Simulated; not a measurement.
All-electron atom: Md3+ in [Rn] 5f12.

All-electron calculation, Dirac Kohn-Sham, PBE, spin-unpolarised, spherical densities, finite nucleus; open shells fill j = l - 1/2 first; Fermi nuclear charge, rms radius 5.89 fm (estimated from 0.836 A^(1/3) + 0.57 fm). Program: a radial shooting solver on a logarithmic mesh with Libxc functionals.

Energy parts (hartree):
total: -35809.4798
kinetic: 46422.0150
electron-nucleus: -94733.4129
Hartree: 13072.9505
exchange-correlation: -571.0324

Orbitals (lengths in bohr, moments of r in powers of bohr):
orbital  occ.  eigenvalue (hartree)      <r>       <r^4>
1s1/2       2             -5357.853  0.01181   1.174e-07
2s1/2       2             -1038.931  0.04866  0.00001510
2p1/2       2             -1006.843  0.03877   8.324e-06
2p3/2       4             -780.5324  0.05031  0.00001881
3s1/2       2             -270.5722   0.1274   0.0005366
3p1/2       2             -255.4950   0.1188   0.0004450
3p3/2       4             -202.0918   0.1394   0.0008031
3d3/2       4             -178.3609   0.1196   0.0004956
3d5/2       6             -168.1811   0.1255   0.0005824
4s1/2       2             -73.27118   0.2746     0.01041
4p1/2       2             -66.19851   0.2712     0.01031
4p3/2       4             -51.63665   0.3103     0.01736
4d3/2       4             -40.47885   0.3037     0.01725
4d5/2       6             -37.90855   0.3148     0.01976
4f5/2       6             -23.20572   0.2970     0.01815
4f7/2       8             -22.48744   0.3023     0.01935
5s1/2       2             -17.72174   0.5567      0.1679
5p1/2       2             -14.77327   0.5724      0.1925
5p3/2       4             -10.96923   0.6542      0.3287
5d3/2       4              -6.65180   0.7131      0.4998
5d5/2       6              -6.09010   0.7408      0.5840
5f5/2       6              -1.34567    1.021       3.191
5f7/2       6              -1.26237    1.053       3.690
6s1/2       2              -3.34445    1.219       3.954
6p1/2       2              -2.44877    1.346       6.128
6p3/2       4              -1.83759    1.599       12.27
6d3/2       0              -0.89080    2.236       51.83
6d5/2       0              -0.84785    2.341       61.57
7s1/2       0              -0.91170    2.896       121.4

The highest occupied level is 5f7/2 at -34.351 eV. The electron density at the nucleus is 1.328e+07 e/bohr^3.

Timing: the calculation behind this took 0.2 s on one thread (processor not recorded).
